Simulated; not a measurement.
Reactions of C$_{3}$H$_{10}$SSi (`CC[SiH2]CS`).

Computed with an electronic-structure code on PBE0-D4/def2-TZVP structures; ΔE is electronic, products minus reactants. CCSD(T)/CBS is the MP2 limit (def2-TZVPP, def2-QZVPP) plus CCSD(T) − MP2 in def2-TZVPP, frozen cores. This one scheme is used for every species, atoms too. DFT in def2-TZVPP. No spin–orbit coupling; open shells (•) take unrestricted orbitals. Spin–orbit coupling would lower the free atoms: a little for C, S, Si. def2 core potentials past Kr. Bonds to Se, Te are less sure, by a few kJ/mol each and by 10 to 20 or more in all where they break to atoms, as the def2 sets lack core-valence functions. Scalar relativity is left out up to krypton. One conformer a species, not always the lowest.

```
                                      reaction  CCSD(T)/CBS(def2) (kJ/mol)
      `CC[SiH2]CS` + H₂S → `CC[SiH2]S` + CH₃SH                         -62
       `CC[SiH2]CS` + H₂ → `[SiH3]CS` + ethane                           ?
          `CC[SiH2]CS` → `[SiH3]CS` + ethylene                         140
`CC[SiH2]CS` → `[CH2]` (triplet) + `CC[SiH2]S`                         360
        `CC[SiH2]CS` → 3 C• + 10 H• + S• + Si•                        5360
      `CC[SiH2]CS` + H–F → `CC[SiH2]F` + CH₃SH                        -135
     `CC[SiH2]CS` + H–F → `F[SiH2]CS` + ethane                           ?
`CC[SiH2]CS` + H₂Se → `SC[SiH2][SeH]` + ethane                         -69
                   `CC[SiH2]CS` → `CCS[SiH2]C`                         -77
 `CC[SiH2]CS` + H₂Te → `CC[SiH2][TeH]` + CH₃SH                           ?
```

(1) Fill in the missing values. (An estimate is asked.)

Largest T1 diagnostic: 0.012, for Si•.

## Answers

(1) The calculation gave: `CC[SiH2]CS` + H₂ → `[SiH3]CS` + ethane: -25.3 kJ/mol; `CC[SiH2]CS` + H–F → `F[SiH2]CS` + ethane: -140.1 kJ/mol; `CC[SiH2]CS` + H₂Te → `CC[SiH2][TeH]` + CH₃SH: -70.0 kJ/mol.

Wall-clock times of runs on species here (2 to 15 atoms): PBE0-D4/def2-TZVPP single point (17 runs), 0.05 to 4.3 s each on 2 to 4 threads, plus one NVIDIA H100 GPU for 2 of the runs; MP2/def2-QZVPP single point (7 runs), 4.2 to 27 s each on 2 to 4 threads, plus one NVIDIA H100 GPU for 2 of the runs. They ran on various AMD EPYC, Arm Neoverse and Intel Xeon processors (where recorded). Some hosts and some GPUs were shared with other jobs. The program was a development build.
